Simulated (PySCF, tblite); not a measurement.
Isomers of C7H9NOS, one GFN2-xTB conformer each. Single-point energies are computed at PBE0/pcSseg-1 (PySCF, gas phase, no added dispersion term), electronic only.

```json
{"SMILES": "C#CCS[C@H](C#N)OCC", "GFN2-xTB relative energy (kJ/mol)": "228.4"}
{"SMILES": "C#C[C@@H]1CNC(=O)[C@H]1SC", "GFN2-xTB relative energy (kJ/mol)": "24.4"}
{"SMILES": "C=C1[C@@H](C#N)[C@@H](C)C[S@@]1=O", "GFN2-xTB relative energy (kJ/mol)": "85.1"}
{"SMILES": "C=CCc1ncc(CO)s1", "GFN2-xTB relative energy (kJ/mol)": "0.0"}
```

Conformers: `[CH:1]#[C:2][CH2:3][S:4][C@H:5]([C:6]#[N:7])[O:8][CH2:9][CH3:10]` with C2–C3–S4–C5 -60°, C3–S4–C5–C6 -69°, S4–C5–O8–C9 -70°, C5–O8–C9–C10 -176°; `[CH:1]#[C:2][C@@H:3]1[CH2:4][NH:5][C:6](=[O:7])[C@H:8]1[S:9][CH3:10]` with C6–C8–S9–C10 -72°, C2–C3–C4–N5 -92°, C3–C4–N5–C6 -17°, C4–N5–C6–O7 -178°, N5–C6–C8–S9 -100°; `[CH2:1]=[C:2]1[C@@H:3]([C:4]#[N:5])[C@@H:6]([CH3:7])[CH2:8][S@@:9]1=[O:10]` with C1–C2–C3–C4 78°, C2–C3–C6–C7 -166°, C3–C6–C8–S9 50°, C6–C8–S9–O10 70°; `[CH2:1]=[CH:2][CH2:3][c:4]1[n:5][cH:6][c:7]([CH2:8][OH:9])[s:10]1` with C1–C2–C3–C4 109°, C2–C3–C4–N5 103°, C6–C7–C8–O9 -92°, C7–C8–O9–H -59°.

Problem. What does PBE0/pcSseg-1 give for the same structures?

Solution. 
```csv
SMILES,PBE0/pcSseg-1 E (Eh),PBE0/pcSseg-1 (kJ/mol),GFN2-xTB (kJ/mol),point group
C=CCc1ncc(CO)s1,-799.61909,0.0,0.0,C1
C#C[C@@H]1CNC(=O)[C@H]1SC,-799.60466,37.9,24.4,C1
C=C1[C@@H](C#N)[C@@H](C)C[S@@]1=O,-799.56684,137.2,85.1,C1
C#CCS[C@H](C#N)OCC,-799.53315,225.7,228.4,C1
```

Both levels put the same isomer lowest; measured from each level's own lowest isomer, the values differ by up to 52.1 kJ/mol (C=C1[C@@H](C#N)[C@@H](C)C[S@@]1=O: 85.1 against 137.2). As drawn, the lowest has an aromatic ring, an O–H bond and a C=C bond outside aromatic rings, which the highest lacks; the highest has a C≡N group and a C≡C bond, which the lowest lacks.

Problem. Which frontier levels, dipoles and rotational constants go with these structures?

Solution. 
| SMILES | HOMO (eV, PBE0/pcSseg-1) | LUMO (eV) | dipole (D) | A, B, C (MHz) |
| --- | --- | --- | --- | --- |
| C=CCc1ncc(CO)s1 | -7.02 | -1.02 | 1.97 | 2415, 662.4, 582.9 |
| C#C[C@@H]1CNC(=O)[C@H]1SC | -6.47 | -0.02 | 2.52 | 1764, 870.6, 768.6 |
| C=C1[C@@H](C#N)[C@@H](C)C[S@@]1=O | -6.97 | -1.28 | 1.49 | 1685, 1076, 791.2 |
| C#CCS[C@H](C#N)OCC | -7.23 | -0.66 | 4.39 | 1423, 757.4, 622.5 |

Problem. What happens when harmonic zero-point energies from GFN2-xTB frequencies are added?

Solution. 
```tsv
SMILES	ZPE (kJ/mol)	electronic (kJ/mol)	with ZPE (kJ/mol)
C=CCc1ncc(CO)s1	380.2	0.0	0.0
C#C[C@@H]1CNC(=O)[C@H]1SC	378.9	37.9	36.6
C=C1[C@@H](C#N)[C@@H](C)C[S@@]1=O	380.9	137.2	137.9
C#CCS[C@H](C#N)OCC	370.3	225.7	215.8
```

The zero-point energies span 10.6 kJ/mol. The order is unchanged.

Problem. As an exercise, what shares would exp(−E/RT) give at 1000 K from these electronic energies alone (no entropy, no degeneracies)?

Solution. RT = 8.314 kJ/mol: C=CCc1ncc(CO)s1 99.0 %, C#C[C@@H]1CNC(=O)[C@H]1SC 1.0 %, C=C1[C@@H](C#N)[C@@H](C)C[S@@]1=O under 0.1 %, C#CCS[C@H](C#N)OCC under 0.1 %.

Wall-clock times with 19 atoms in the input: PBE0/pcSseg-1 NMR shielding in PySCF (4 runs), 42 to 57 s each. They ran on one thread of Arm Neoverse V1 or Arm Neoverse V2. The times give a sense of scale. The hosts were shared with other jobs, which can slow a run.
